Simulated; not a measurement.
Coulomb parameter of the 5f shell of the protactinium ion Pa+ in the model configuration [Rn] 5f1 7s2 7p1, as a second difference U = [E(n + 0.5) + E(n - 0.5) - 2 E(n)] / (0.5)^2 with all orbitals relaxed. "Bare": the charge of the atom changes with n. "Screened": the 7p shell takes up the change at fixed total charge, which measures U(5f,5f) + U(7p,7p) - 2 U(5f,7p). Method: scalar-relativistic Kohn-Sham, PBE, spin-unpolarised, spherical densities, point nucleus; computed with a radial shooting solver on a logarithmic mesh with Libxc functionals.

\begin{tabular}{lrr}
case & configuration & E - E(n) (eV) \\ \hline
start & [Rn] 5f1 7s2 7p1 & 0.000 \\
bare +0.5 & [Rn] 5f1.5 7s2 7p1 & -6.281 \\
bare -0.5 & [Rn] 5f0.5 7s2 7p1 & 9.230 \\
screened +0.5 & [Rn] 5f1.5 7s2 7p0.5 & -3.619 \\
screened -0.5 & [Rn] 5f0.5 7s2 7p1.5 & 4.849 \\
\end{tabular}

U(bare) = 11.793 eV, U(screened by 7p) = 4.921 eV, against the Slater integral F0(5f,5f) = 17.337 eV with frozen orbitals.

Timing: 5 timed runs behind this took 0.21 to 0.22 s of wall time each (median 0.21 s), on one thread (processor not recorded).
